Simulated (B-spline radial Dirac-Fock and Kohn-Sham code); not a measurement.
## Form factor and incoherent scattering function of Es¹⁸⁺

System: einsteinium as Es¹⁸⁺ in the configuration 1s2 2s2 2p6 3s2 3p6 3d10 4s2 4p6 4d10 4f14 5s2 5p6 5d10 5f1 6s2.

Model: Dirac-Fock orbitals of the configuration average with a finite nucleus. Program: a B-spline atomic structure program. f₀ is the Fourier transform of the spherical electron density, S the Waller-Hartree incoherent function, and s = sin θ/λ.

| s (Å⁻¹) | f₀ | S |
| --- | --- | --- |
| 0 | 81.000 | 0.000 |
| 0.04 | 80.808 | 0.185 |
| 0.05 | 80.700 | 0.288 |
| 0.07 | 80.414 | 0.558 |
| 0.08 | 80.237 | 0.725 |
| 0.1 | 79.815 | 1.114 |
| 0.13 | 79.020 | 1.826 |
| 0.15 | 78.388 | 2.374 |
| 0.19 | 76.901 | 3.601 |
| 0.24 | 74.681 | 5.294 |
| 0.29 | 72.147 | 7.057 |
| 0.36 | 68.253 | 9.513 |
| 0.44 | 63.596 | 12.232 |
| 0.55 | 57.340 | 15.851 |
| 0.68 | 50.728 | 19.977 |
| 0.84 | 44.055 | 24.710 |
| 1.03 | 37.933 | 29.809 |
| 1.28 | 31.790 | 35.583 |
| 1.58 | 26.014 | 40.959 |
| 1.95 | 20.587 | 46.169 |
| 2.41 | 16.262 | 51.627 |
| 2.97 | 13.442 | 57.209 |

f₀ starts at the number of electrons, 81, and has fallen to half at s ≈ 0.95 Å⁻¹. The sum of ⟨r²⟩ over the electrons is 16.36 bohr².

Values without a named source are computed, but for edge energies of neutral atoms, which are taken from tables.
